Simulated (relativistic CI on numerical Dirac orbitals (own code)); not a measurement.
**What each ingredient does to the levels of Sg3+**

Base calculation: Dirac-Coulomb-Breit CI, orbitals from a KLI potential per configuration, QED by a radiative potential, valence Slater integrals scaled by 0.85, P86 correlation energy added to each configuration.

Configuration list (outside the closed core [Rn] 5f14): 6d³, 6d²7s, 6d²7p, 6d7s7p, 6d²6f, 6d²8s, 6d²7d, 6d²8p, 6d6f7s, 6d²8d, 6d²7f, 6d7s², 7s²7p, 6f7s², 7s²8s, 7s²7d, 7s²8p, 6d7s8s, 7s7p8s, 6f7s8s, 7s8s², 7s7d8s, 7s8s8p, 6d6f², 6f²7s, 6f²7p, 6f³, 6f²8s, 6f²7d, 6f²8p, 6d7p², 7s7p², 7p³, 6f7p², 7p²8s, 7p²7d, 7p²8p, 6d5g², 5g²7s, 5g²7p, 5g²6f, 5g²8s, 5g²7d, 5g²8p. Double excitations out of closed p, d and f shells are left out; levels of such configurations are missing from the list, as are those of other unlisted configurations, and high levels can miss mixing partners. These lack a partner that the ground configuration has and come out too high: 6d²8d, 6d²7f.

Variants: (1) self-excluded LDA correlation estimate; (2) valence Slater integrals scaled by 0.75; (3) QED terms removed. Shifts of the energy above 6d³ ⁴F3/2, in cm⁻¹, for the lowest level and the first level of each name with at least 55 % of one term (blank where a level changes its place among those of its configuration and J or its character, or is not in the variant):

| Level | Base | Δ(1) | Δ(2) | Δ(3) |
| --- | --- | --- | --- | --- |
| 6d³ ⁴F3/2 | 0.0 | 0.0 | 0.0 | 0.0 |
| 6d²7s ⁴F3/2 | 5786.2 | +33.5 | -36.0 | -324.7 |
| 6d³ ⁴F7/2 | 12458.0 | -10.5 | -147.3 | +27.3 |
| 6d²7s ⁴F7/2 | 16531.0 | +36.0 | +14.7 | -393.3 |
| 6d²7s ⁴P1/2 | 19453.3 | +36.6 | -1192.2 | -342.5 |
| 6d³ ²G7/2 | 20809.1 | -5.6 | -351.7 | -33.6 |
| 6d³ ⁴P1/2 | 22391.0 | -1.0 | -573.4 | -59.2 |
| 6d²7s ⁴F9/2 | 22719.7 | +31.4 | -187.7 | -374.4 |
| 6d³ ⁴P5/2 | 24253.7 | +1.0 | -946.9 |  |
| 6d²7s ⁴P3/2 | 24392.9 | +39.4 | -892.5 | -389.9 |
| 6d²7s ⁴P5/2 | 29887.7 | +36.3 |  |  |
| 6d³ ²H11/2 | 30288.3 | -13.3 | -1310.1 | +26.2 |
| 6d²7s ²D3/2 | 36567.6 | +64.5 | -1547.3 | -372.3 |
| 6d²7s ²G7/2 | 38574.4 | +23.9 | -2213.5 | -248.9 |

For a near-neutral ion this model can misplace configurations by up to about 10,000 cm⁻¹ (more where the count of f electrons changes) and terms by 10 to 25 % of their spread. Rates follow the energies as ν³ (E1, M1) or ν⁵ (E2), so they and the lifetimes can be off by large factors. The fine structure of a lone outer electron comes out too small, for d and f at times inverted, and misplaced configurations move strength between like terms.

Ionisation energy from the two ground configurations alone: base 35.09 eV; self-excluded LDA correlation estimate 35.34 eV; valence Slater integrals scaled by 0.75 35.04 eV; QED terms removed 35.08 eV. The NIST ASD value (semi-empirical) is 35.5 eV.

LS names give the leading component of a level, which can be under half, so a name can repeat, a term be missing and a line seem to break the LS rules.

Run times: 4 timed runs behind this needed 10 to 11 s of wall time each, on one thread of Intel Xeon Platinum 8488C (Sapphire Rapids). The hosts were shared with other jobs, which can slow a run.
